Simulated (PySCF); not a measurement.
Orbital gap (eV) of eight silicon and germanium compounds: PBE beside CAM-B3LYP, computed with PySCF for isolated molecules in the bases named; differences from unrounded values. The eight are the first of their class met in an unordered collection, after screening for sound electronic states; none was chosen by its value. Each molecule has one DFT geometry for both levels.

```
molecule                                                   basis  CAM-B3LYP   PBE  difference
-----------------------------------------------------  ---------  ---------  ----  ----------
Si(F)(OH)(OMe)(NH2) (CH6FNO2Si), SMILES F[Si](O)(OC)N  def2-TZVP      10.94  6.25       -4.69
H₇P₃Si, SMILES P[SiH](P)P                              def2-TZVP       9.11  5.03       -4.08
C4H7NSi, SMILES [SiH2]1C=NCC=C1                        def2-TZVP       8.50  3.46       -5.03
C3H8OSi, SMILES OC1C[SiH2]C1                           def2-TZVP      10.28  5.65       -4.62
Si(H)(Me)2(PH2) (C2H9PSi), SMILES C[SiH](C)P           def2-TZVP       9.89  5.73       -4.16
CH9ClN2Si2, SMILES C[Si@@](N)(Cl)[SiH2]N               def2-TZVP       9.04  4.69       -4.35
C3H8OSi, SMILES O[C@H]1C[C@H]1[SiH3]                   def2-TZVP      10.89  6.34       -4.56
C₄H₉FSi, SMILES C/C=C(\F)[SiH2]C                       def2-TZVP       9.59  5.02       -4.58
```

PBE lies below CAM-B3LYP in 8 and above it in 0 of the eight; the mean signed difference is -4.51 and the largest -5.03 eV.
